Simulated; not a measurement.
PBE against CCSD(T) for WH5, multiplicity 2. Each level is taken at its own relaxed geometries (where no basis is named, def2-TZVP with def2 ECPs; no orbitals frozen; DFT functionals carry a dispersion term only where D3 is named).

The structure compared is the lowest at CCSD(T) among those that both levels reach and that pass the checks made (modes over 15 cm⁻¹, clear bonding, no singlet with degenerate open orbitals and, where defined, T1 under 0.022 for singlets or 0.03 for open shells and <S²> within 0.1 of the pure value). Its geometry at PBE:

```xyz
6

W      0.1268    -0.2197     0.0000
H     -0.2823     0.4891     1.4840
H     -0.2823     0.4891    -1.4840
H      1.8486    -0.2635     0.0000
H     -0.7146     1.2377     0.0000
H     -0.6962    -1.7327     0.0000
```
Charge 0, spin multiplicity 2.

```json
[
 {"quantity": "five-coordinate with largest angles of 120° and 120° (C5v) above five-coordinate with largest angles of 124° and 122° (C2v) [sorted bond angles differing by up to 39°] (kcal/mol)", "HF": "-", "PBE": "7.6", "CAM-B3LYP": "12.4", "MP2": "6.4", "CCSD(T)": "?"},
 {"quantity": "mean W–H bond (Å)", "HF": "1.708", "PBE": "1.703", "CAM-B3LYP": "1.698", "MP2": "1.688", "CCSD(T)": "?"},
 {"quantity": "highest mode (cm⁻¹)", "HF": "2110", "PBE": "2012", "CAM-B3LYP": "2091", "MP2": "2230", "CCSD(T)": "?"},
 {"quantity": "harmonic zero-point energy (kcal/mol)", "HF": "21.25", "PBE": "20.79", "CAM-B3LYP": "21.22", "MP2": "21.74", "CCSD(T)": "?"}
]
```

**Question.** Estimate the withheld CCSD(T) values from the levels shown.

**Answer.** 
- five-coordinate with largest angles of 120° and 120° (C5v) above five-coordinate with largest angles of 124° and 122° (C2v) [sorted bond angles differing by up to 39°] (kcal/mol), CCSD(T): 11.4
- mean W–H bond (Å), CCSD(T): 1.702
- highest mode (cm⁻¹), CCSD(T): 2066
- harmonic zero-point energy (kcal/mol), CCSD(T): 20.94

PBE − CCSD(T): five-coordinate with largest angles of 120° and 120° (C5v) above five-coordinate with largest angles of 124° and 122° (C2v) [sorted bond angles differing by up to 39°] (kcal/mol) -3.8; mean W–H bond (Å) +0.001; highest mode (cm⁻¹) -55; harmonic zero-point energy (kcal/mol) -0.15.

A dash: that level gave no like point that passes the checks.

Energy differences are electronic, without zero-point terms. The ab initio and DFT runs are unrestricted. Only some starts were tried; other isomers or loose complexes may lie lower. Modes are matched by rank, not by symmetry. 

CCSD(T) is a level with limits of its own, so these are differences from it and not errors. Differences are taken before rounding.
Like structures have the same bonds, angles within 12° and torsions within 30°; open shells and d-metal species must also agree within 0.045 Å and 12 % in the top mode, and such a diatomic may not be both longer by over 0.015 Å and stiffer by over 3 % at one level, to screen out the grossest mismatches of electronic state.
Spin–orbit coupling is left out, which matters for heavy atoms. The multiplicity was held at 2; other spin states were not compared, and one may lie lower.
CCSD(T): Frozen orbitals beyond the core potentials: 0.
Bonds are judged by distance (1.2 times the sum of covalent radii, 1.32 for bridging hydrogen, 1.5 where pieces are held stiffly; atoms across a flat four-ring of two O, N, S or halogen bridges, and doubly bridged s-block atoms, are not joined).
